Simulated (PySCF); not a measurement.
Geometry (Å), atoms numbered from 1 in this order:
```xyz
26

Mo   -0.0084   -0.0106   -2.6330
C    -0.0183   -0.0003   -0.5223
N    -0.0217    0.0047    0.6484
C    -0.0094    0.0099    2.0783
C     1.4472    0.1027    2.5394
C    -0.8095    1.2239    2.5561
C    -0.6517   -1.2918    2.5631
H     1.9149    1.0262    2.1687
H     1.4873    0.1067    3.6383
H     2.0280   -0.7551    2.1712
H    -0.8162    1.2535    3.6552
H    -1.8488    1.1699    2.2014
H    -0.3618    2.1565    2.1836
H    -0.0906   -2.1632    2.1961
H    -1.6893   -1.3699    2.2075
H    -0.6562   -1.3158    3.6623
C     0.0061   -0.0204   -4.6623
O     0.0170   -0.0257   -5.8085
C     2.0368   -0.0093   -2.6042
O     3.1808   -0.0124   -2.5843
C    -2.0546   -0.0156   -2.6283
O    -3.1989   -0.0169   -2.6203
C    -0.0165    2.0353   -2.6272
O    -0.0195    3.1797   -2.6215
C     0.0017   -2.0560   -2.6050
O     0.0100   -3.2000   -2.5827
```

Method: NMR shieldings at PBE0/pcSseg-1 (def2-TZVP on Mo)/GIAO, structure optimised with PBE0-D3(BJ)/def2-SVP, in PySCF (scalar relativity only through the core potential, no solvent, one conformer, averaged over atoms made equivalent by symmetry, fast rotation or ring inversion).

References, each an isolated molecule treated in the same way: TMS for 13C (184.41 ppm), 1H (31.27 ppm); NH3 for 15N (265.67 ppm); H2O for 17O (334.56 ppm).

```json
{"atoms": "O18", "nucleus": "17O", "count": "1", "δ (ppm)": "422.8"}
{"atoms": "C17", "nucleus": "13C", "count": "1", "δ (ppm)": "218.7"}
{"atoms": "O20/O22/O24/O26", "nucleus": "17O", "count": "4", "δ (ppm)": "?"}
{"atoms": "H8/H9/H10/H11/H12/H13/H14/H15/H16", "nucleus": "1H", "count": "9", "δ (ppm)": "1.46"}
{"atoms": "N3", "nucleus": "15N", "count": "1", "δ (ppm)": "?"}
{"atoms": "C4", "nucleus": "13C", "count": "1", "δ (ppm)": "53.5"}
{"atoms": "C5/C6/C7", "nucleus": "13C", "count": "3", "δ (ppm)": "32.4"}
{"atoms": "C2", "nucleus": "13C", "count": "1", "δ (ppm)": "?"}
{"atoms": "C19/C21/C23/C25", "nucleus": "13C", "count": "4", "δ (ppm)": "217.6"}
```

Complete the table.

Answers


- C2: 170.0 ppm, carbon bonded to Mo, N
- N3: 218.2 ppm, nitrogen bonded to 2 C
- O20/O22/O24/O26: 419.8 ppm, oxygen bonded to C

Mo is described by an effective core potential, so it has no shielding of its own here; spin–orbit effects on the atoms bonded to it, which can be large, are absent, and the values of these neighbours are rough. Shifts are as computed, not scaled to solution data. Of 1328 compounds with measured shifts, 309 miss one by over three times the rms of a fit or turn the order of signals round; such compounds aren't used in these exercises. Signals without a measured value on file couldn't be tested in this way. Unscaled 17O shifts of doubly bonded oxygen tend to come out too high, by tens of ppm or more. Experimental scales use liquid or dissolved standards, which lie at an offset from isolated NH3 (liquid NH3: subtract about 20 ppm) and H2O (liquid H2O: subtract about 36 ppm). Unscaled 15N shifts of sp2 nitrogen often come out too high even then, by a few to some tens of ppm.

Time and hardware: the PBE0/pcSseg-1 Mo:def2-TZVP NMR shielding run behind this (26 atoms in its input) took 77 s of wall time on 2 threads of AMD EPYC 9R45, with a peak memory of 3 GiB. The host was shared with other jobs.
